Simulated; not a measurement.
# Two structures, one formula

The two ends of one reaction step of C5H12Ga, doublet (PBE0-D4/def2-TZVP).

A:

```json
{"atom": "H1", "x (Å)": "2.1647", "y (Å)": "-0.6075", "z (Å)": "1.3735"}
{"atom": "C2", "x (Å)": "1.9457", "y (Å)": "0.3282", "z (Å)": "0.8536"}
{"atom": "Ga3", "x (Å)": "0.0352", "y (Å)": "0.4714", "z (Å)": "0.3397"}
{"atom": "C4", "x (Å)": "-1.3578", "y (Å)": "-0.2998", "z (Å)": "1.5299"}
{"atom": "C5", "x (Å)": "-0.5425", "y (Å)": "1.8549", "z (Å)": "-0.9666"}
{"atom": "C6", "x (Å)": "0.3342", "y (Å)": "-1.0971", "z (Å)": "-1.7914"}
{"atom": "C7", "x (Å)": "-0.0234", "y (Å)": "-1.9943", "z (Å)": "-0.9089"}
{"atom": "H8", "x (Å)": "2.1976", "y (Å)": "1.1456", "z (Å)": "1.5371"}
{"atom": "H9", "x (Å)": "2.6097", "y (Å)": "0.4101", "z (Å)": "-0.0095"}
{"atom": "H10", "x (Å)": "-1.0327", "y (Å)": "-1.2194", "z (Å)": "2.0213"}
{"atom": "H11", "x (Å)": "-2.2895", "y (Å)": "-0.5002", "z (Å)": "0.9954"}
{"atom": "H12", "x (Å)": "-1.5880", "y (Å)": "0.4251", "z (Å)": "2.3176"}
{"atom": "H13", "x (Å)": "-1.4768", "y (Å)": "1.5847", "z (Å)": "-1.4648"}
{"atom": "H14", "x (Å)": "0.2148", "y (Å)": "2.0614", "z (Å)": "-1.7256"}
{"atom": "H15", "x (Å)": "-0.7262", "y (Å)": "2.7887", "z (Å)": "-0.4249"}
{"atom": "H16", "x (Å)": "-0.1012", "y (Å)": "-0.5654", "z (Å)": "-2.6239"}
{"atom": "H17", "x (Å)": "-1.0377", "y (Å)": "-2.3977", "z (Å)": "-0.8790"}
{"atom": "H18", "x (Å)": "0.6739", "y (Å)": "-2.3883", "z (Å)": "-0.1734"}
```

B:

```json
{"atom": "H1", "x (Å)": "1.6569", "y (Å)": "-1.9235", "z (Å)": "-0.3840"}
{"atom": "C2", "x (Å)": "1.8782", "y (Å)": "0.8444", "z (Å)": "0.8929"}
{"atom": "Ga3", "x (Å)": "-0.0201", "y (Å)": "0.6261", "z (Å)": "0.4651"}
{"atom": "C4", "x (Å)": "-1.1657", "y (Å)": "-0.2784", "z (Å)": "1.8029"}
{"atom": "C5", "x (Å)": "-0.7724", "y (Å)": "1.7369", "z (Å)": "-0.9909"}
{"atom": "C6", "x (Å)": "1.0004", "y (Å)": "-1.4377", "z (Å)": "-1.0966"}
{"atom": "C7", "x (Å)": "-0.3108", "y (Å)": "-1.6684", "z (Å)": "-1.1110"}
{"atom": "H8", "x (Å)": "2.3589", "y (Å)": "0.3824", "z (Å)": "1.7536"}
{"atom": "H9", "x (Å)": "2.5644", "y (Å)": "1.4474", "z (Å)": "0.3005"}
{"atom": "H10", "x (Å)": "-0.6681", "y (Å)": "-1.1496", "z (Å)": "2.2356"}
{"atom": "H11", "x (Å)": "-2.1233", "y (Å)": "-0.5956", "z (Å)": "1.3848"}
{"atom": "H12", "x (Å)": "-1.3785", "y (Å)": "0.4140", "z (Å)": "2.6234"}
{"atom": "H13", "x (Å)": "-1.7659", "y (Å)": "1.4029", "z (Å)": "-1.2973"}
{"atom": "H14", "x (Å)": "-0.1222", "y (Å)": "1.7441", "z (Å)": "-1.8693"}
{"atom": "H15", "x (Å)": "-0.8647", "y (Å)": "2.7731", "z (Å)": "-0.6514"}
{"atom": "H16", "x (Å)": "1.4696", "y (Å)": "-0.7753", "z (Å)": "-1.8155"}
{"atom": "H17", "x (Å)": "-0.9615", "y (Å)": "-1.1961", "z (Å)": "-1.8385"}
{"atom": "H18", "x (Å)": "-0.7752", "y (Å)": "-2.3465", "z (Å)": "-0.4042"}
```

Program: an electronic-structure code. Basis: def2-TZVPP. Cores are frozen in the correlated methods; orbitals are unrestricted. Filled d shells of the heavier atoms are correlated. The def2 sets are not built for correlating such inner shells, so the correlated values are less sure here. B3LYP uses VWN-RPA correlation.

(1) Which structure is lower at CCSD(T), and by how much? (An estimate is asked for; the value comes from the calculation.)

No T1 diagnostic of these runs exceeds 0.021. ⟨S²⟩ of the unrestricted Hartree–Fock references: 0.78 to 0.89 (a pure state has 0.75). The unrestricted reference is spin-contaminated, which hurts MP2 most.

Results:

(1) The calculation gives: B, by 50.0 kJ/mol (electronic energy, against the other). By their contacts, A is a complex of C₃H₉Ga ([CH3][Ga]([CH3])[CH3]) + C₂H₃ ([CH][CH2]) and B is a complex of C₃H₈Ga ([CH2][Ga]([CH3])[CH3]) + C₂H₄ (C=C).

All methods give the same order:

```tsv
method	E(B) − E(A) (kJ/mol)
SPW92	-33.5
PBE-D4	-41.0
BLYP-D4	-45.7
r2SCAN-D4	-43.5
B97M-V	-47.0
PBE0-D4	-45.7
B3LYP-D4	-49.0
r2SCAN0-D4	-46.3
BHLYP-D4	-54.1
CAM-B3LYP-D4	-49.3
wB97X-V	-48.8
wB97M-V	-47.9
B2PLYP	-49.0
PBE-QIDH	-49.2
RPA on PBE	-52.7
HF	-54.1
MP2	-62.7
CCSD	-51.8
CCSD(T)	-50.0
```

Labels in which every atom is bracketed show which atoms are joined, not bond orders.

For scale, one of the runs: CCSD(T)/def2-TZVPP, 371 basis functions, launched by `dft run in.yaml --threads 4 --pin off --events-out ev --progress --plain --max-ram 63488MiB --backend cuda --devices 0, --max-vram 37GiB`. The run took 49 s on 4 CPU threads of an AMD EPYC 7R13 and a share of one NVIDIA H100 (shared host), with 2.6 GiB of host memory at its peak.
